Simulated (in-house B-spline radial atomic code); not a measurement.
Settings and results of a run for Rf4+. Method: scalar-relativistic (X2C) PBE0, spin-polarised, spherical fractional occupations, Fermi nucleus of rms radius 5.95324 fm. Calculated with a B-spline radial code for spherical atoms.

Command:
```bash
python run_scf.py task.json out
```
Settings (nuclear radius in fm, mass in u):
```
Z                104
configuration    [Rn] 5f14
hamiltonian      x2c
method           pbe0
spin_polarised   True
nucleus          fermi
rms_radius       5.95324
atomic_mass      267.12179
speed_of_light   137.035999084
```

Output (hartree, bohr):
```
 radial grid: 72 intervals, B-splines of order 8, outer radius 40.8511 bohr

 iter        energy (Eh)    residual
    1      -38516.225217    2.39e+00
    2      -38521.602523    3.97e-01
    3      -38525.163312    1.17e-01
    4      -38525.278405    3.88e-02
    5      -38525.288522    1.13e-02
    6      -38525.290324    4.56e-03
    7      -38525.290731    1.85e-03
    8      -38525.290845    6.81e-05
    9      -38525.290845    2.31e-06
   10      -38525.290845    4.58e-07

 total energy                    -38525.29084
 kinetic                           51176.3535
 electron-nucleus                -103097.3047
 Hartree                           14011.1760
 exact exchange                     -151.0890
 exchange-correlation               -464.4266

 orbital      occ     eigenvalue          <r>       <r^2>       <1/r>       r_max
 1s up      1.000     -5773.2083    0.0102186 0.000155447      188.88    0.005215
 1s down    1.000     -5773.2083    0.0102186 0.000155447      188.88    0.005215
 2s up      1.000     -1136.6473    0.0459352  0.00258051     46.2944      0.0392
 2s down    1.000     -1136.6473    0.0459352  0.00258051     46.2944      0.0392
 2p up      3.000      -907.6983    0.0446875  0.00247399     29.4302      0.0341
 2p down    3.000      -907.6983    0.0446875  0.00247399     29.4302      0.0341
 3s up      1.000      -299.8785     0.121299    0.017024     15.8629      0.1131
 3s down    1.000      -299.8785     0.121299    0.017024     15.8629      0.1131
 3p up      3.000      -237.6356     0.127844   0.0191085     11.4942      0.1181
 3p down    3.000      -237.6356     0.127844   0.0191085     11.4942      0.1181
 3d up      5.000      -188.8361     0.118602   0.0164411     10.0986     0.09786
 3d down    5.000      -188.8361     0.118602   0.0164411     10.0986     0.09786
 4s up      1.000       -83.2503     0.261239   0.0772456      6.5951       0.251
 4s down    1.000       -83.2503     0.261239   0.0772456      6.5951       0.251
 4p up      3.000       -62.8476     0.285268   0.0926002     5.12182      0.2726
 4p down    3.000       -62.8476     0.285268   0.0926002     5.12182      0.2726
 4d up      5.000       -44.4240      0.29672    0.101278     4.49179      0.2768
 4d down    5.000       -44.4240      0.29672    0.101278     4.49179      0.2768
 5s up      1.000       -20.9716     0.527139     0.31093     2.93816       0.507
 5s down    1.000       -20.9716     0.527139     0.31093     2.93816       0.507
 5p up      3.000       -14.2925     0.597242    0.400647     2.34552      0.5673
 5p down    3.000       -14.2925     0.597242    0.400647     2.34552      0.5673
 4f up      7.000       -27.0050     0.285198   0.0941474     4.12132      0.2353
 4f down    7.000       -27.0050     0.285198   0.0941474     4.12132      0.2353
 5d up      5.000        -7.8737     0.690143    0.540894      1.9426      0.6333
 5d down    5.000        -7.8737     0.690143    0.540894      1.9426      0.6333
 6s up      1.000        -4.3733      1.14359     1.45985     1.21279       1.052
 6s down    1.000        -4.3733      1.14359     1.45985     1.21279       1.052
 6p up      3.000        -2.7277      1.41379     2.23885    0.921413       1.268
 6p down    3.000        -2.7277      1.41379     2.23885    0.921413       1.268
 5f up      7.000        -2.1610     0.928925     1.02891      1.4158      0.7424
 5f down    7.000        -2.1610     0.928925     1.02891      1.4158      0.7424
```

Cost of the run: 0.71 s on 1 thread of Arm Neoverse V1, with other jobs on the host.

One-electron X2C: radii and densities carry no picture-change correction, so inner-shell <1/r> comes out high (for 1s by about 2 % at Z = 33, 5 % at 54, 10 % at 75, 30 % at 118) and <r> low.
